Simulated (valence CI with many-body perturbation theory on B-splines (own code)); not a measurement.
Values are calculated unless marked as measured or tabulated.
## Rg98+: what the settings do

Method: relativistic CI+MBPT: three valence electrons over a frozen Dirac-Fock core [Ne], radial functions for each j: 6 s, 6 p, 5 d, 3 f, 1 g, with the one-electron correlation potential Σ1 (screened to all orders), the two-electron term Σ2, the three-electron term Σ3, Breit, model QED; selected single and double excitations, second order for the rest, scaled by the run's own slope (own B-spline code, finite nucleus).

No measured spectrum was set against this ion. As an estimate, large intervals hold to a few tenths of a per cent, small ones and those within an open d or f shell to about a per cent. The start configuration was taken from a lighter ion of the sequence.

The reference run has the lowest level (3s^2 3p1/2) J=1/2 and an ionisation energy of 19111.6 eV. Its largest variational space holds 2896 state functions.

Levels are named by their leading jj configuration (3d3/2^4 stands for four electrons in 3d with j = 3/2), which in mixed levels can hold well under half, so a name can repeat and another be missing. Letters in brackets count levels of one name in rising energy.

Changed runs:
A. scale of Σ1 1 → 0.8
B. box radius (bohr) 0.85139 → 2.53
C. correlating orbitals by l 3 3 3 2 1 → 4 4 3 0 0
D. start configuration 3s2 3p1 → 3s2 3p2 (bad on purpose)

Excitation energies of the reference run in Ry, and shifts in cm⁻¹:

| Level | Reference | A | B | C |
| --- | --- | --- | --- | --- |
| (3s 3p1/2^2) J=1/2 | 23.92 | +826 | -1.4 | +320 |
| (3s^2 3p3/2) J=3/2 | 211.37 | -1178 | -1.8 | -284 |
| (3s 3p1/2 3p3/2) J=3/2 [a] | 231.04 | -361 | -3.1 | -841 |
| (3s 3p1/2 3p3/2) J=5/2 | 233.39 | -359 | -3.1 | -128 |
| (3s 3p1/2 3p3/2) J=3/2 [b] | 235.11 | -395 | -3.0 | +48 |
| (3s 3p1/2 3p3/2) J=1/2 | 237.15 | -361 | -3.1 | +270 |
| (3s^2 3d3/2) J=3/2 | 241.27 | -446 | -2.8 | +2809 |
| (3s 3p1/2 3d3/2) J=3/2 [a] | 256.67 | +346 | -3.9 | +172 |
| (3s 3p1/2 3d3/2) J=5/2 | 259.25 | +339 | -3.9 | +1430 |
| (3p1/2^2 3p3/2) J=3/2 | 259.55 | +409 | -4.3 | +635 |
| (3s 3p1/2 3d3/2) J=1/2 | 263.10 | +336 | -4.0 | +2857 |
| (3s 3p1/2 3d3/2) J=3/2 [b] | 265.02 | +368 | -4.1 | +2720 |
| Ionisation energy (eV) | 19111.6 | -0.35 | -0.0004 | -0.12 |

Run D: It gave no result: the electrons of core and valence do not add up to the charge. The program said: "core and valence hold 14 electrons, the ion has 13".

Cost: 4 of the runs behind this took 13 to 16 s of wall time each, on one thread of Arm Neoverse N1. The hosts were shared with other jobs, which can slow a run.
